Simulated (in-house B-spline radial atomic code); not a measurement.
RPA and G0W0 on B3LYP (VWN-RPA): neutral moscovium

Configuration [Rn] 5f14 6d10 7s2 7p3, highest spin, mean-field start B3LYP (VWN-RPA). Computed with a B-spline radial code for spherical atoms: all electrons, scalar-relativistic (spin-free one-electron X2C), finite nucleus, each spin shell either full or empty, empty states to l = 9 with an (l + 1/2)⁻⁴ tail; G0W0 by contour deformation at full frequency.

Without the two-electron picture change, the correlation of inner shells comes somewhat too large for so heavy an element.

Spin-orbit coupling, left out, splits p levels strongly here.

Command:
```bash
python run_gw.py task.json out
```
Settings (radii: box in bohr, nucleus in fm):
```
Z                        115
electrons                115
configuration            [Rn] 5f14 6d10 7s2 7p3
hamiltonian              x2c
method                   b3lyp
lmax                     9
rms_radius               6.10357
spin_polarised           True
box_radius               40
intervals                71
```

Cost of the run: 32 s on 1 thread of Arm Neoverse N1, with other jobs on the host.

Energies (hartree):

```tsv
term	value
mean-field total	-50567.25963
Hartree-Fock functional on these orbitals	-50550.15593
direct second order	-12.633
second-order exchange	3.0206
SOSEX correction	2.8686
```

Task: What is the RPA correlation energy, and what remains with SOSEX?

Result: RPA gives -11.156 hartree (-2.64 eV per electron); RPA + SOSEX gives -8.2875, and the second-order doubles -9.6121 hartree (no singles). SOSEX takes back 26 % of the RPA value.

Quasi-particle levels (eV):

| level | occupied | mean field | Σx - vxc | Σc | QP weight | G0W0 |
| --- | --- | --- | --- | --- | --- | --- |
| 7p up | yes | -5.501 | -2.55 | ? | ? | ? |
| 7p down | no | -2.870 | 4.03 | -2.12 | 0.885 | -0.968 |

G0W0 = mean field + (Σx - vxc) + Σc, with Σc (partial-wave tail included) taken at the quasi-particle energy. Only the outer levels were computed. Levels of low weight are left out.

Task: Where does G0W0 put 7p up?

Result: At -8.307 eV, with Σc = -0.26 eV and a quasi-particle weight of 0.865.
